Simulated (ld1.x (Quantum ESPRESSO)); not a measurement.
# cobalt (Co) PAW: all-electron and pseudo phase curves

* Element: cobalt (Co)
* Generator: ld1.x (Quantum ESPRESSO) 7.5
* Type: PAW
* Functional: PBE
* Relativity: scalar-relativistic
* Frozen core: [Ne] 3s2
* Valence charge: 15
* Reference configuration: 3p6 3d7 4s2 4p0
* Partial waves: 4s (bound): rcut 2.40, rcutus 2.55 bohr; 4s channel at 1.7 Ry: rcut 2.40, rcutus 2.55 bohr; 3p (bound): rcut 1.50, rcutus 1.65 bohr; 4p (bound, empty): rcut 1.50, rcutus 1.65 bohr; 3d (bound): rcut 0.80, rcutus 1.05 bohr; 3d channel at -0.25 Ry: rcut 0.80, rcutus 1.05 bohr
* Local potential: all-electron potential smoothed inside 1.75 bohr (lloc = -1)
* Core correction: Bessel-smoothed model core inside 0.55 bohr
* Augmentation charge: BESSEL, radius 0.60 bohr

The phase is arctan(r·u′/u) with u = r·R(r), unwrapped; energies in Ry, scanned from -7 to 5 Ry. A pole is an energy at which the radial function vanishes at the test radius. The pseudo phase is shifted by a multiple of π to meet the all-electron one at the reference energy, and phase errors are pseudo minus all-electron; the curves can meet again beyond the range given. Levels narrower than the energy grid can be missing from the lists of poles.

**Question.** For each channel, where are the poles, and over which energies does the pseudopotential scatter like the atom?

**Answer.**

```tsv
channel	radius (bohr)	reference energy (Ry)	poles, all-electron	poles, pseudo	unbroken range about the reference energy with phases within 0.05 rad	phase error 1 Ry above the reference energy (rad)
s	2.75	-0.40	1.00	1.00, 3.29	below 3.0	-0.000
p	2.75	-0.09	-4.82, 1.94	-4.82, 1.93	below 4.3	-0.001
d	2.75	-0.60	-0.52, 3.63	-0.52, 3.63	the whole range	-0.000
```

Phases in the d channel:

| E (Ry) | all-electron | pseudo |
| --- | --- | --- |
| -7.00 | 1.435 | 1.435 |
| -6.74 | 1.432 | 1.432 |
| -6.48 | 1.430 | 1.430 |
| -6.22 | 1.427 | 1.427 |
| -5.96 | 1.424 | 1.424 |
| -5.70 | 1.421 | 1.421 |
| -5.44 | 1.417 | 1.417 |
| -5.18 | 1.414 | 1.414 |
| -4.92 | 1.410 | 1.410 |
| -4.66 | 1.405 | 1.405 |
| -4.40 | 1.401 | 1.401 |
| -4.14 | 1.396 | 1.396 |
| -3.88 | 1.390 | 1.390 |
| -3.62 | 1.384 | 1.384 |
| -3.36 | 1.377 | 1.377 |
| -3.10 | 1.369 | 1.369 |
| -2.84 | 1.361 | 1.361 |
| -2.58 | 1.351 | 1.351 |
| -2.32 | 1.339 | 1.339 |
| -2.06 | 1.325 | 1.325 |
| -1.80 | 1.308 | 1.308 |
| -1.54 | 1.285 | 1.285 |
| -1.28 | 1.251 | 1.251 |
| -1.02 | 1.187 | 1.187 |
| -0.76 | 0.915 | 0.915 |
| -0.50 | -1.619 | -1.618 |
| -0.24 | -1.822 | -1.822 |
| 0.02 | -1.907 | -1.907 |
| 0.28 | -1.989 | -1.989 |
| 0.54 | -2.096 | -2.096 |
| 0.80 | -2.264 | -2.265 |
| 1.06 | -2.566 | -2.567 |
| 1.32 | -3.110 | -3.111 |
| 1.58 | -3.738 | -3.740 |
| 1.84 | -4.134 | -4.135 |
| 2.10 | -4.345 | -4.346 |
| 2.36 | -4.468 | -4.468 |
| 2.62 | -4.548 | -4.549 |
| 2.88 | -4.606 | -4.606 |
| 3.14 | -4.649 | -4.649 |
| 3.40 | -4.685 | -4.685 |
| 3.66 | -4.716 | -4.716 |
| 3.92 | -4.744 | -4.744 |
| 4.18 | -4.771 | -4.771 |
| 4.44 | -4.798 | -4.798 |
| 4.70 | -4.827 | -4.826 |
| 4.96 | -4.860 | -4.858 |

The calculation behind this took 4 s (wall time) on one thread (processor not recorded).
